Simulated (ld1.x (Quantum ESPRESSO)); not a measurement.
**Cutoff test, neptunium (Np), TM**

ld1.x (Quantum ESPRESSO) 7.5 input, shortened:

```
&input
   title='Np', zed=93., rel=1, dft='PZ', iswitch=3,
   config='[Rn] 5f4 6d1 7s1.5 7p0'
 /
 &inputp
   pseudotype=2, tm=.true., lloc=-1, rcloc=3.25,
   nlcc=.false.
 /
4
7S  1  0   1.50   0.00  2.45  2.45  0.0
7P  2  1   0.00   0.00  3.40  3.40  0.0
6D  3  2   1.00   0.00  4.10  4.10  0.0
5F  4  3   4.00   0.00  1.70  1.70  0.0
 &test
   configts(1)='5f4 6d1 7s1.5 7p0'
 /
```

The pseudo-atom Hamiltonian at the reference potential is diagonalised in spherical Bessel functions j_l(qr) that vanish at 20 bohr, with q² up to the cutoff. All-electron valence levels (Ry): 7s -0.5164, 7p -0.2411, 6d -0.3796, 5f -0.5429.

Q: How do the lowest levels (Ry) of each channel move with the cutoff, and are there ghosts?

A:

| cutoff (Ry) | s #1 | s #2 | s #3 | p #1 | d #1 | d #2 | f #1 | f #2 | Σ f·Δε (mRy) |
| --- | --- | --- | --- | --- | --- | --- | --- | --- | --- |
| 8 | -0.5643 | -0.3809 | -0.0890 | -0.2383 | -0.3763 | -0.0387 | 0.0158 | 0.1052 | 2309.9 |
| 15 | -0.6663 | -0.5136 | -0.0947 | -0.2410 | -0.3796 | -0.0391 | 0.0157 | 0.1046 | 2238.5 |
| 25 | -0.6680 | -0.5140 | -0.0947 | -0.2411 | -0.3796 | -0.0391 | 0.0154 | 0.1030 | 2236.6 |
| 40 | -0.6724 | -0.5159 | -0.0949 | -0.2411 | -0.3796 | -0.0391 | 0.0099 | 0.0712 | 2211.7 |
| 50 | -0.6728 | -0.5160 | -0.0949 | -0.2411 | -0.3796 | -0.0391 | -0.2336 | 0.0190 | 1237.4 |
| 70 | -0.6735 | -0.5163 | -0.0949 | -0.2411 | -0.3796 | -0.0391 | -0.5038 | 0.0177 | 156.2 |
| 100 | -0.6736 | -0.5163 | -0.0949 | -0.2411 | -0.3796 | -0.0391 | -0.5425 | 0.0176 | 1.3 |
| 140 | -0.6736 | -0.5164 | -0.0949 | -0.2411 | -0.3796 | -0.0391 | -0.5428 | 0.0176 | 0.3 |
| 400 | -0.6737 | -0.5164 | -0.0949 | -0.2411 | -0.3796 | -0.0391 | -0.5429 | 0.0176 | 0.0 |

Result: ghost state, extra bound levels that the all-electron valence spectrum of the same l lacks: s at -9.2 eV (a true bound ghost makes a file unfit for plane-wave use); 10 mRy is reached at 90 Ry and 1 mRy at 110 Ry.

3 of 9 tests not solved or not reliable.

Timing: the run behind this took 5.3 s on one thread (processor not recorded).
